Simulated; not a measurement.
The numbers below are computed, except where a source is named.
Fl, 114 electrons, occupied as [Rn] 5f14 6d8 7s2 7p2 7d2 (a chosen configuration; the ground configuration is not known). Code: a radial shooting solver on a logarithmic mesh with Libxc functionals. Model: scalar-relativistic Kohn-Sham, BLYP, spin-unpolarised, spherical densities, point nucleus.

Unscreened Slater integrals over Kohn-Sham orbitals (hartree).

F0(7d,7d): 0.14766
F2(7d,7d): 0.075603
F4(7d,7d): 0.049082
F0(7d,7p): 0.18606
F2(7d,7p): 0.067387
G1(7d,7p): 0.054748
G3(7d,7p): 0.034549
F0(7d,7s): 0.19221
G2(7d,7s): 0.010258
F0(7d,6d): 0.19537
F2(7d,6d): 0.029679
F4(7d,6d): 0.010848
G0(7d,6d): 0.0046336
G2(7d,6d): 0.0060744
G4(7d,6d): 0.0050850
F0(7p,7p): 0.31365
F2(7p,7p): 0.17164
F0(7p,7s): 0.35933
G1(7p,7s): 0.17624
F0(7p,6d): 0.38042
F2(7p,6d): 0.13543
G1(7p,6d): 0.057626
G3(7p,6d): 0.047635
F0(7s,7s): 0.44953
F0(7s,6d): 0.50454
G2(7s,6d): 0.17171
F0(6d,6d): 0.61240
F2(6d,6d): 0.33009
F4(6d,6d): 0.22368

Derived for the open shells (J is the average intra-shell exchange parameter used in DFT+U). 6d: Racah B = F2/49 - 5 F4/441 = 0.004200 hartree, C = 35 F4/441 = 0.01775 hartree, C/B = 4.23, F4/F2 = 0.678, J = (F2 + F4)/14 = 0.03955 hartree. 7p: J = F2/5 = 0.03433 hartree. 7d: Racah B = F2/49 - 5 F4/441 = 0.0009864 hartree, C = 35 F4/441 = 0.003895 hartree, C/B = 3.95, F4/F2 = 0.649, J = (F2 + F4)/14 = 0.008906 hartree.

Time and hardware: the calculation behind this took 0.31 s of wall time on one thread (processor not recorded).
